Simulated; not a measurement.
The numbers below are computed, except where a source is named.
Valence configurations of No (all share [Rn]). Level of theory: Dirac Kohn-Sham, PBE, spin-unpolarised, spherical densities, point nucleus; open shells fill j = l - 1/2 first (a radial shooting solver on a logarithmic mesh with Libxc functionals). Energies are relative to 5f14 7s2; eigenvalues in eV.

[
 {"valence": "5f14 7s2", "E (eV)": "0.000", "e(5f5/2)": "-6.915", "e(5f7/2)": "-4.586", "e(6d3/2)": "-", "e(7p1/2)": "-", "e(7s1/2)": "-4.150"},
 {"valence": "5f14 7p2", "E (eV)": "6.131", "e(5f5/2)": "-9.616", "e(5f7/2)": "-7.282", "e(6d3/2)": "-", "e(7p1/2)": "-2.454", "e(7s1/2)": "-"},
 {"valence": "5f14 6d0.5 7s1.5", "E (eV)": "1.826", "e(5f5/2)": "-6.944", "e(5f7/2)": "-4.615", "e(6d3/2)": "-0.597", "e(7p1/2)": "-", "e(7s1/2)": "-4.246"},
 {"valence": "5f13 7s2 7p1", "E (eV)": "6.229", "e(5f5/2)": "-14.060", "e(5f7/2)": "-11.615", "e(6d3/2)": "-", "e(7p1/2)": "-2.377", "e(7s1/2)": "-6.019"},
 {"valence": "5f12 6d2 7s2", "E (eV)": "15.397", "e(5f5/2)": "-16.369", "e(5f7/2)": "-13.821", "e(6d3/2)": "-2.585", "e(7p1/2)": "-", "e(7s1/2)": "-5.419"},
 {"valence": "5f14 6d1.5 7s0.5", "E (eV)": "5.473", "e(5f5/2)": "-7.032", "e(5f7/2)": "-4.704", "e(6d3/2)": "-0.797", "e(7p1/2)": "-", "e(7s1/2)": "-4.443"},
 {"valence": "5f14 6d2", "E (eV)": "7.295", "e(5f5/2)": "-7.086", "e(5f7/2)": "-4.759", "e(6d3/2)": "-0.899", "e(7p1/2)": "-", "e(7s1/2)": "-"},
 {"valence": "5f14 6d1 7s1", "E (eV)": "3.650", "e(5f5/2)": "-6.986", "e(5f7/2)": "-4.658", "e(6d3/2)": "-0.698", "e(7p1/2)": "-", "e(7s1/2)": "-4.346"},
 {"valence": "5f13.5 7s2 7p0.5", "E (eV)": "2.373", "e(5f5/2)": "-10.445", "e(5f7/2)": "-8.059", "e(6d3/2)": "-", "e(7p1/2)": "-1.852", "e(7s1/2)": "-5.122"},
 {"valence": "5f13 6d1 7s2", "E (eV)": "5.926", "e(5f5/2)": "-11.786", "e(5f7/2)": "-9.347", "e(6d3/2)": "-1.637", "e(7p1/2)": "-", "e(7s1/2)": "-4.957"}
]

NIST lists [Rn] 5f14 7s2 as the ground configuration; this level of theory agrees among the configurations tried. The energies are those of spherical spin-averaged densities, not of single terms.

Cost: 10 timed runs behind this took 0.32 to 0.4 s of wall time each (median 0.34 s), on one thread (processor not recorded).
